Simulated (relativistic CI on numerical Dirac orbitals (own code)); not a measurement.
**One change at a time: At³⁶⁺**

Base calculation: Dirac-Coulomb-Breit CI, orbitals from a KLI potential per configuration, a model potential for QED, unscaled Slater integrals.

CI space (outside the closed core [Ar] 3d10): 4s2.4p6.4d10.4f3, 4s2.4p6.4d9.4f4, 4s2.4p6.4d10.4f2.5s, 4s2.4p5.4d10.4f4, 4s2.4p6.4d10.4f2.5p, 4s2.4p6.4d10.4f.5s2, 4s2.4p6.4d10.4f.5s.5p, 4s2.4p6.4d10.4f2.5d, 4s.4p6.4d10.4f4, 4s2.4p6.4d9.4f3.5s, 4s2.4p6.4d9.4f2.5s2, 4s2.4p6.4d10.4f2.6s, 4s.4p6.4d10.4f2.5s2. Levels of other configurations are missing.

The lowest level and the first level of each name with at least 55 % of one term (blank where a level has no safe partner in the second run):

```
                    Level  Base (cm⁻¹)  Shift (cm⁻¹)
 4s2.4p6.4d10.4f3 4I°_9/2            0             0
4s2.4p6.4d10.4f3 4I°_11/2        58615          -242
4s2.4p6.4d10.4f3 4I°_13/2        95620          -311
 4s2.4p6.4d10.4f3 4F°_5/2       106374          -231
 4s2.4p6.4d10.4f3 4G°_7/2       128403          -262
4s2.4p6.4d10.4f3 2K°_13/2       148757          -417
 4s2.4p6.4d10.4f3 2D°_5/2       198658          -482
 4s2.4p6.4d10.4f3 2H°_9/2       207747          -449
 4s2.4p6.4d10.4f3 4D°_7/2       216169          -395
4s2.4p6.4d10.4f3 2I°_13/2       219676          -480
4s2.4p6.4d10.4f3 2L°_17/2       225447          -486
 4s2.4p6.4d10.4f3 2F°_7/2       279670          -496
   4s2.4p6.4d9.4f4 6G_3/2      2100154          +426
```

At this charge energies of transitions that change n are usually good to better than 1 %, and those within a shell (Δn = 0) to a few per cent. Terms inside the open d or f shell come out 10 to 20 % too wide with unscaled integrals.

Problem. One thing was changed in a second run, which moved the levels as shown. Which?
A. QED terms removed
B. Breit term removed
C. one mean potential for all configurations
D. configuration mixing switched off

Solution. A. QED terms removed. QED shifts follow the density of s (and p1/2) electrons at the nucleus, so configurations move by their count of such electrons; where none moves, the smaller shifts of p3/2 electrons and of j = l + 1/2 against j = l − 1/2 set the pattern.

LS names give the leading component of a level, which can be under half, so a name can repeat, a term be missing and a line seem to break the LS rules.

Of two timed runs behind this, the shorter needed 3.6 s of wall time and the longer 4 s, on one thread (processor not recorded).
